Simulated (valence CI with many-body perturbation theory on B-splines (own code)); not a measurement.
# Bh XCIII: key properties

Level of theory: configuration interaction combined with many-body perturbation theory (CI+MBPT): five valence electrons over a frozen Dirac-Fock core [Ne], radial functions for each j: 9 s, 9 p, 8 d, 6 f, 3 g, 1 h, with the one-electron correlation potential Σ1 (screened to all orders), the two-electron term Σ2, the three-electron term Σ3, Breit, model QED; selected single and double excitations, second order for the rest, scaled by the run's own slope (own B-spline code, finite nucleus).

The last digits are not significant, and no measured levels were compared; by estimate large intervals hold to a few tenths of a per cent, small ones and those within an open d or f shell to about a per cent. Among the levels kept, up to 1300 cm⁻¹ of a level comes from second order outside the variational space, and about a tenth of that is noise between levels of different J, which matters for small intervals.

Levels are named by their leading jj configuration (3d3/2^4 stands for four electrons in 3d with j = 3/2), which in mixed levels can hold well under half, so a name can repeat and another be missing.

Rates and lifetimes use the calculated energies. Strong lines usually hold to 10 to 20 %, long lifetimes can be off by a factor of two.

Q: What is the ground level?

A: (3s^2 3p1/2^2 3p3/2) J=3/2, composition 50 % 3s2 3p3 2P° + 28 % 3s2 3p3 2D° + 23 % 3s2 3p3 4S°, g = 1.308.

Q: Where does the other parity begin?

A: At (3s^2 3p1/2^2 3d3/2) J=3/2, 372.4 eV.

Q: What is the ionisation energy?

A: 14503 eV; NIST lists 14500 ± 400 eV (theoretical).

Q: Name the longest-lived excited levels whose lifetime is computed, and their main decay.

A: (3s^2 3p1/2 3p3/2 3d5/2) J=9/2 at 3106.1 eV lives 144 ps, mostly by E2 to (3s^2 3p1/2^2 3d5/2) J=5/2; (3s^2 3p1/2 3p3/2 3d3/2) J=7/2 at 2662.2 eV lives 69.5 ps, mostly by E2 to (3s^2 3p1/2^2 3d3/2) J=3/2.

Q: Among levels below 3264.9 eV, which E1 lines absorb most strongly from the ground level?

A: to (3s^2 3p1/2 3p3/2 3d3/2) J=3/2 at 0.4505 nm, f = 0.747; to (3s^2 3p1/2 3p3/2 3d3/2) J=5/2 at 0.4561 nm, f = 0.504; to (3s^2 3p1/2 3p3/2 3d3/2) J=1/2 at 0.4519 nm, f = 0.249.

The run behind this took 34 s of wall time on one thread of Arm Neoverse V1. The host was shared with other jobs.
